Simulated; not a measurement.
Nd II, configuration [Kr] 4d10 4f4 5s1.5 5p6 6s1 7s0.5 (fractional occupations, a model configuration).

Method: Dirac Kohn-Sham, LDA (Slater exchange, VWN5 correlation), spin-unpolarised, spherical densities, finite nucleus; open shells fill j = l - 1/2 first; Fermi nuclear charge, rms radius 4.9123 fm; computed with a radial shooting solver on a logarithmic mesh with Libxc functionals.

Energy parts (hartree):
| part | energy |
|---|---|
| total | -9621.4635 |
| kinetic | 10372.2541 |
| electron-nucleus | -23492.9051 |
| Hartree | 3715.0244 |
| exchange-correlation | -215.8368 |

Orbitals (lengths in bohr, moments of r in powers of bohr; r(max) is where P^2 peaks; r(90%) holds 90 % of the orbital's charge):
\begin{tabular}{lrrrrrr}
orbital & occ. & eigenvalue (hartree) & <r^2> & r(max) & r(90%) & <r> \\ \hline
1s1/2 & 2 & -1592.150 & 0.0007611 & 0.01511 & 0.0427 & 0.02365 \\
2s1/2 & 2 & -257.7675 & 0.01199 & 0.08573 & 0.156 & 0.1006 \\
2p1/2 & 2 & -244.0075 & 0.008757 & 0.06509 & 0.139 & 0.08425 \\
2p3/2 & 4 & -224.9189 & 0.01001 & 0.07054 & 0.147 & 0.09066 \\
3s1/2 & 2 & -56.19126 & 0.08116 & 0.2442 & 0.391 & 0.2663 \\
3p1/2 & 2 & -50.29799 & 0.07610 & 0.2310 & 0.384 & 0.2558 \\
3p3/2 & 4 & -46.48920 & 0.08348 & 0.2427 & 0.402 & 0.2683 \\
3d3/2 & 4 & -36.18097 & 0.06766 & 0.1940 & 0.375 & 0.2395 \\
3d5/2 & 6 & -35.35666 & 0.06975 & 0.1973 & 0.380 & 0.2434 \\
4s1/2 & 2 & -11.45825 & 0.4173 & 0.5656 & 0.874 & 0.6078 \\
4p1/2 & 2 & -9.23443 & 0.4435 & 0.5729 & 0.909 & 0.6241 \\
4p3/2 & 4 & -8.40387 & 0.4848 & 0.5983 & 0.951 & 0.6527 \\
4d3/2 & 4 & -4.74151 & 0.5724 & 0.6142 & 1.06 & 0.7020 \\
4d5/2 & 6 & -4.59490 & 0.5891 & 0.6225 & 1.07 & 0.7122 \\
4f5/2 & 4 & -0.45111 & 1.497 & 0.6602 & 1.85 & 1.056 \\
4f7/2 & 0 & -0.43578 & 1.544 & 0.6655 & 1.88 & 1.071 \\
5s1/2 & 1.5 & -1.85942 & 2.402 & 1.315 & 2.10 & 1.462 \\
5p1/2 & 2 & -1.25573 & 3.052 & 1.438 & 2.40 & 1.641 \\
5p3/2 & 4 & -1.13870 & 3.385 & 1.511 & 2.53 & 1.728 \\
6s1/2 & 1 & -0.37431 & 15.85 & 3.353 & 5.41 & 3.759 \\
7s1/2 & 0.5 & -0.13925 & 74.67 & 7.894 & 11.5 & 8.209 \\
\end{tabular}

The highest occupied level is 7s1/2 at -3.789 eV. The configuration is held as typed, so some empty levels lie below it. The density falls to 0.001 e/bohr^3 at r = 4.48 bohr. The electron density at the nucleus is 4.517e+05 e/bohr^3. Summed over all electrons, <r^2> = 93.32 bohr^2, which gives a Langevin (diamagnetic) susceptibility term of -73.9 x 10^-6 cm^3/mol.

Cost: the calculation behind this took 0.17 s (wall time) on one thread (processor not recorded).
